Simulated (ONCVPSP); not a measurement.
Cutoff test, strontium, ONCV

ONCVPSP 4.0.1 input, shortened (lines: element, Z, core and valence counts, functional; n l f; lmax; l rc ep ncon nbas qcut; lloc lpopt rc5 dvloc0; l nproj debl; icmod fcfact rcfact), PBEsol, scalar-relativistic:

```
  Sr 38.00    6    2  -116133      upf
    1    0    2.00
    2    0    2.00
    2    1    6.00
    3    0    2.00
    3    1    6.00
    3    2   10.00
    4    0    2.00
    4    1    6.00
    2
    0    1.85    0.00    4    8    7.30
    1    1.45    0.00    3    7    6.80
    2    1.65    0.17    3    6    5.00
    4    4    1.30    0.00
    0    2    3.50
    1    2    0.80
    2    2    3.90
    3    3.25    1.25
```

In the p channel the program set the typed energies aside and used -1.342, 0.250 Ha. In the d channel the program set the typed energies aside and used 0.050, 3.950 Ha.

For each optimised wave give the share of its norm inside rc, the residual kinetic energy above qcut (Ha) and the cutoffs (Ha) for errors of 10, 1, 0.1 and 0.01 mHa per electron.

```csv
wave,norm inside rc,residual KE,10 mHa,1 mHa,0.1 mHa,0.01 mHa
4s,0.859,1.6e-07,12.8,16.7,20.0,22.6
s projector 2,0.084,1.4e-06,12.9,18.1,21.8,24.6
4p,0.476,7.6e-05,11.3,18.0,23.0,74.4
p projector 2,0.050,2.6e-05,5.3,15.2,20.6,32.3
d projector 1,0.118,4.0e-04,7.7,11.2,21.6,47.7
d projector 2,0.063,8.2e-03,12.2,16.8,39.7,65.5
```

The occupied waves need 18 Ha and 23 Ha for 1 and 0.1 mHa. 1 of 4 tests not solved or not reliable.

Run time: the ONCVPSP run behind this took 4.5 s (wall time) on one thread (processor not recorded).
